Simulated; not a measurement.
Gas-phase electronic energies from the program, PBE0-D4/def2-TZVP geometries. CBS: MP2 limit from def2 TZ/QZ plus the TZ coupled-cluster correction, frozen cores. This one scheme is used for every species. Functionals use def2-TZVPP. B3LYP here is the variant with VWN-RPA as its local correlation; programs differ in this. One conformer a species, not always the lowest.

`CC(C)OB(N)F` + H₂S → `CC(C)OB(F)S` + NH₃  (ligand exchange at a B–N bond)

CCSD(T)/CBS gives +38.5 kJ/mol.

(1) Another level gave +37.5 kJ/mol. Which?
A. PBE0-D4/def2-TZVPP
B. PBE-D4/def2-TZVPP
C. HF/def2-TZVPP
D. B3LYP/def2-TZVPP

Largest T1 diagnostic among the species: 0.012.

Answers

(1) A. PBE0-D4 37.5, PBE-D4 32.6, HF/def2-TZVPP 54.1, B3LYP 44.3 kJ/mol.

From PBE to PBE0 (25 % exact exchange), in def2-TZVPP and without D4, ΔE moves by +4.8 kJ/mol. In def2-TZVPP, CCSD(T) changes the Hartree–Fock value by −14.4 kJ/mol (the triples alone add −3.8 kJ/mol) and MP2 changes it by −17.4 kJ/mol.

CCSD(T)/CBS has its own doubt, a few kJ/mol and more with outer-core shells, so smaller differences from it don't rank the levels.

Wall-clock times of runs on species here: PBE0-D4/def2-TZVP relaxation (4 runs), 0.6 to 29 s each. They ran on 2 threads of AMD EPYC 7R13 (where recorded), plus one NVIDIA H100 GPU for 2 of the runs. Some shared hosts and GPUs; development build.
